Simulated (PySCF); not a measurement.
H₃Ga, singlet, at a GFN2-xTB geometry (such geometries of metal compounds can be far from the true shape).

PySCF was given this input:
```python
from pyscf import gto, scf, dft, solvent

mol = gto.M(
    atom='''
Ga    0.000000   -0.000000    0.000000
H     0.646902   -0.418078    1.364148
H    -0.337087    1.504294   -0.278643
H    -0.309814   -1.086216   -1.085505
''',
    basis='6-31g*',
    charge=0,
    spin=0,
    verbose=3,
)

mf = dft.RKS(mol)
mf.xc = 'pbe0'
mf = mf.PCM()
mf.with_solvent.method = 'IEF-PCM'
mf.with_solvent.eps = 1.8819
mf.kernel()
mf.analyze()
```

**Question.** What does this run give for the number of basis functions, HOMO-LUMO gap, dipole moment, total energy, HOMO energy, nuclear repulsion energy?

**Answer.** 
| Quantity | Result |
|---|---|
| number of basis functions | 38 |
| HOMO-LUMO gap | 6.91 eV |
| dipole moment | 0.00 D |
| total energy | -1926.0780 Eh |
| HOMO energy | -8.58 eV |
| nuclear repulsion energy | 31.9997 Eh |
